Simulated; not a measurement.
Problem. Excited configurations of Md53+: one electron is placed in a higher orbital outside [Kr] 4d10 4f1. The ground configuration is [Kr] 4d10 4f2. Calculated with a radial shooting solver on a logarithmic mesh with Libxc functionals: Dirac Kohn-Sham, BLYP, spin-unpolarised, spherical densities, point nucleus; open shells are shared between the two j in proportion to 2j + 1. Excitation = E - E(ground); binding = E(ion) - E, where the ion is the core of charge +54; n* = 54/sqrt(2 binding) in atomic units. These energies are relativistic, and a one-electron ion of charge +54 with no core already has n* below n in this formula (Dirac formula, point nucleus, mean over j: 5s 4.931, 5p 4.959, 5d 4.980, 5f 4.989, 6s 5.929, 6d 5.978, 6f 5.987, 7s 6.927, 7p 6.955). The quantum defect is therefore taken as that value minus n*, so that it holds no relativistic shift of the bare ion. Eigenvalue and <r> are those of j = l + 1/2.

| outer orbital | excitation (eV) | binding (eV) | n* | quantum defect | eigenvalue (eV) | <r> (bohr) |
|---|---|---|---|---|---|---|
| 5s | 561.91 | 2429.7 | 4.041 | 0.890 | -2404.6 | 0.4586 |
| 5p | 780.86 | 2210.8 | 4.236 | 0.722 | -2123.3 | 0.5014 |
| 5d | 1003.4 | 1988.3 | 4.467 | 0.513 | -1950.6 | 0.5100 |
| 5f | 1181.4 | 1810.2 | 4.682 | 0.308 | -1781.9 | 0.5012 |
| 6s | 1436.1 | 1555.6 | 5.050 | 0.879 | -1541.3 | 0.7130 |
| 6f | 1764.2 | 1227.4 | 5.685 | 0.302 | -1211.9 | 0.7918 |
| 7s | 1909.6 | 1082.0 | 6.055 | 0.872 | -1072.6 | 1.021 |
| 7p | 1976.5 | 1015.1 | 6.252 | 0.704 | -986.44 | 1.099 |

Estimate the row for 6d.

Solution. excitation (eV) 1669.3; binding (eV) 1322.3; n* 5.478; quantum defect 0.501; eigenvalue (eV) -1301.7; <r> (bohr) 0.7894. The Delta-SCF ionisation energy is 2991.6 eV (NIST Atomic Spectra Database: 2950 eV, theoretical). Self-interaction in the functional shifts the binding energies and quantum defects, so they are the method's values and not measured ones. Spin polarisation and multiplet splitting are left out, so open shells lie too high by an amount that depends on their filling. Sharing an open shell by 2j + 1 raises it above the true ground level by a part of the spin-orbit splitting, which enters the differences from NIST.

Beside tabulated values, note that spin-unpolarised runs miss the spin-polarisation part of the exchange energy of open shells.

Timing: 11 timed runs behind this took 0.09 to 0.18 s of wall time each (median 0.1 s), on one thread (processor not recorded).
